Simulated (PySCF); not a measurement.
Molecule: `InChI=1S/CBrF3/c2-1(3,4)5`.

Geometry:
| atom | x (Å) | y (Å) | z (Å) |
| --- | --- | --- | --- |
| F1 | -0.581 | -0.606 | -1.073 |
| C2 | -0.116 | 0.004 | -0.001 |
| F3 | -0.596 | -0.592 | 1.072 |
| F4 | -0.522 | 1.257 | -0.011 |
| Br5 | 1.814 | -0.064 | 0.013 |

Geometry PBE0-D3(BJ)/def2-SVP throughout; GIAO in PySCF 2.14.0 with density-fitted response routines, gas phase, one conformer, non-relativistic; equivalent atoms averaged; basis pcSseg-2.

(1) How do the shifts δ (against CFCl3, TMS, HBr at the same level) depend on the functional? (ppm; last column core-seconds on shared hosts with different chips, so compare them loosely)

(2) Which nucleus moves most, in ppm?

Answers

(1) 
| functional | kind | F1/F3/F4 | C2 | Br5 | core-s |
| --- | --- | --- | --- | --- | --- |
| HF | Hartree–Fock | -2.1 | 125.0 | 726.7 | 9.4 |
| LDA | LDA | -31.7 | 155.8 | 986.8 | 17 |
| PBE | GGA | -32.3 | 151.8 | 905.4 | 17 |
| BLYP | GGA | -31.7 | 153.6 | 943.4 | 21 |
| BP86 | GGA | -32.4 | 151.6 | 913.5 | 20 |
| OPBE | GGA | -31.5 | 145.1 | 829.8 | 20 |
| KT2 | GGA | -37.8 | 145.9 | 866.6 | 20 |
| KT3 | GGA | -35.1 | 144.0 | 843.3 | 21 |
| B97-D | GGA | -31.2 | 148.3 | 904.3 | 20 |
| B3LYP | global hybrid | -22.6 | 148.8 | 911.0 | 18 |
| PBE0 | global hybrid | -21.2 | 145.9 | 860.6 | 16 |
| mPW1PW91 | global hybrid | -20.8 | 146.1 | 865.2 | 17 |
| WP04 | global hybrid | -22.1 | 152.9 | 978.4 | 14 |
| B97-2 | global hybrid | -22.5 | 144.5 | 857.8 | 15 |
| BHandHLYP | global hybrid | -12.7 | 140.5 | 855.0 | 15 |
| CAM-B3LYP | range-separated hybrid | -13.6 | 147.8 | 932.0 | 20 |
| wB97X-D | range-separated hybrid | -17.0 | 145.3 | 881.6 | 20 |
| LC-wPBE | range-separated hybrid | -4.5 | 147.4 | 906.8 | 26 |

(2) Br5 (bromine bonded to C): from 726.7 ppm with HF to 986.8 ppm with LDA. The smallest spread is 30.8 ppm, at C2.

Relativistic effects, spin–orbit coupling among them, are left out; they matter for Br and for the light atoms bonded to it.

Hardware for the timed runs behind this: one thread of Arm Neoverse V1 (where recorded). Some machines were shared with other jobs.
